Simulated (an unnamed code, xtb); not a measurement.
## C4H11ClSi2: which of two isomers lies lower

Structure I: `Cl[SiH2][SiH]1CCCC1`, a singlet. Structure II: `C=CCC[SiH2][SiH2]Cl`, a singlet. Both are isolated molecules in the gas phase, relaxed with B3LYP/def2-SVP; each stands in its lowest conformer found.

I (Å):

```xyz
18

C     0.9901   -1.2533    0.0799
C     0.3340   -0.5383    1.2853
C    -1.1977   -0.6433    1.1583
C    -1.6165   -0.1989   -0.2642
Cl    1.0819    2.4837   -1.5755
Si    0.6507    0.8232   -2.7971
Si   -0.1936   -0.8467   -1.3687
H     1.9164    0.4338   -3.4854
H    -0.3193    1.2757   -3.8372
H    -0.5568   -2.0475   -2.1862
H     2.0349   -0.9432   -0.0751
H     0.9984   -2.3469    0.2324
H     0.6859   -0.9515    2.2458
H     0.6232    0.5275    1.2731
H    -1.7045   -0.0471    1.9360
H    -1.5022   -1.6934    1.3207
H    -1.6470    0.9025   -0.3235
H    -2.6130   -0.5673   -0.5526
```

II (Å):

```xyz
18

C     0.6127    3.0696   -0.6655
C     1.5022    2.1486   -1.0480
C     1.2028    0.9458   -1.9022
C     1.4831   -0.4010   -1.1966
Cl   -2.6692    0.6846   -1.1157
Si    0.3805   -0.8411    0.2914
Si   -1.8956   -1.0863   -0.2826
H     0.9041    3.9204   -0.0429
H    -0.4413    3.0018   -0.9543
H     2.5462    2.2509   -0.7204
H     0.1557    0.9871   -2.2440
H     1.8305    0.9934   -2.8117
H     1.3923   -1.2289   -1.9219
H     2.5295   -0.4322   -0.8407
H     0.8033   -2.1756    0.8248
H     0.4903    0.1507    1.4000
H    -2.7280   -1.4146    0.9106
H    -2.0902   -2.1647   -1.2957
```

Q: Which of the two would you expect CCSD(T)/def2-SVP + ΔMP2/def2-TZVPP electronic energies to favour?

A: Structure I; the calculation gives E(II) − E(I) = +98.7 kJ/mol.

The same difference at several levels:

```csv
level,geometry,E(II) − E(I) (kJ/mol),departure from the last row (kJ/mol),"job, with rough time for the two"
GFN2-xTB,GFN2-xTB,+88.8,−9.9,optimisation
HF/STO-3G,GFN2-xTB,+223.1,+124.4,"single point, 0.44 s"
r2SCAN-D4/def2-SVP,GFN2-xTB,+111.6,+12.9,"single point, 4.7 s"
B3LYP/def2-SVP,B3LYP/def2-SVP,+88.1,−10.6,"optimisation, 94 s"
HF/def2-SVP,B3LYP/def2-SVP,+81.3,−17.4,part of the CCSD(T) run
MP2/def2-SVP,B3LYP/def2-SVP,+106.2,+7.5,part of the CCSD(T) run
CCSD(T)/def2-SVP,B3LYP/def2-SVP,+92.6,−6.2,single point
CCSD(T)/def2-SVP + ΔMP2/def2-TZVPP,B3LYP/def2-SVP,+98.7,,"single point, 2 min"
```

As drawn, II has 1 C=C, 1 Si–H in place of 1 C–Si, 1 C–C, 1 C–H. Structure I has a 5-membered ring, II no ring.

The levels shown agree on the order. The largest departure from CCSD(T)/def2-SVP + ΔMP2/def2-TZVPP is that of HF/STO-3G, 124.4 kJ/mol. A small imaginary or near-zero mode remains, so no thermal terms are given. The last row adds to CCSD(T) the change of the MP2 difference between the two basis sets, here +6.2 kJ/mol.

The correlated steps freeze 19 core orbitals. Run with the unnamed code, xtb 6.7.1; the last row on 4 threads of Arm Neoverse V2 on a shared host.

Wall-clock times with 18 atoms in the input: unnamed code (10 runs), 0.22 to 53 s each. They ran on 4 threads of Arm Neoverse V2. The times give a sense of scale. The machines were shared, so the times are rough. The unnamed code was a development build.
